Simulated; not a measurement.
One change: `CS[S][GaH][F]` becomes `CSSS`.

PBE0-D4/def2-TZVP geometries, multiplicity 1. Each molecule was computed in one conformer, which needn't be the lowest.

Scalar relativity is left out up to krypton.

| property | `CS[S][GaH][F]` |
| --- | --- |
| LUMO energy (B3LYP/def2-TZVPP) / eV | -1.69 |
| LUMO energy (ωB97M-V/def2-TZVPP) / eV | 0.31 |
| HOMO–LUMO gap (PBE0/def2-TZVPP) / eV | 5.20 |
| size of the dipole moment (ωB97M-V/def2-TZVPP) / D | 1.26 |
| HOMO–LUMO gap (B3LYP/def2-TZVPP) / eV | 4.73 |
| ideal-gas entropy at 298 K and 1 bar (rigid rotor, harmonic PBE0-D4/def2-TZVP) / J/(mol·K) | 383 |

Give the same properties after the change, and the shifts. (An estimate is asked.)

The calculation gave: 
| property | `CSSS` | shift |
| --- | --- | --- |
| LUMO energy (B3LYP/def2-TZVPP) / eV | -1.23 | 0.46 |
| LUMO energy (ωB97M-V/def2-TZVPP) / eV | 1.06 | 0.75 |
| HOMO–LUMO gap (PBE0/def2-TZVPP) / eV | 5.99 | 0.79 |
| size of the dipole moment (ωB97M-V/def2-TZVPP) / D | 1.17 | -0.09 |
| HOMO–LUMO gap (B3LYP/def2-TZVPP) / eV | 5.53 | 0.80 |
| ideal-gas entropy at 298 K and 1 bar (rigid rotor, harmonic PBE0-D4/def2-TZVP) / J/(mol·K) | 336 | -47 |

With PBE0 the HOMO falls by 0.37 eV and the LUMO rises by 0.42 eV, so the gap widens by about 0.79 eV. PBE moves the HOMO by -0.34 eV and ωB97M-V by -0.39 eV. The zero-point energy changes by 0.2 kJ/mol with -3 modes. Dipoles are sizes alone; their direction can turn.

Positive LUMOs are unbound, so they and the gaps depend on the basis.

B3LYP here is the variant with VWN-RPA as its local correlation; programs differ in this.

Wall times of runs on species here (8 to 9 atoms): PBE0-D4/def2-TZVPP single point (2 runs), 3.4 to 4.5 s each; B97M-V/def2-TZVPP single point (2 runs), 8 to 12 s each; wB97M-V/def2-TZVPP single point (2 runs), 12 to 15 s each; PBE0-D4/def2-TZVP relaxation (2 runs), 34 to 49 s each; PBE0-D4/def2-TZVP vibrational analysis (2 runs), 2.3 min each. They ran on 2 to 4 threads of Arm Neoverse V1 or Arm Neoverse V2. The hosts were shared, and the program was a development build.
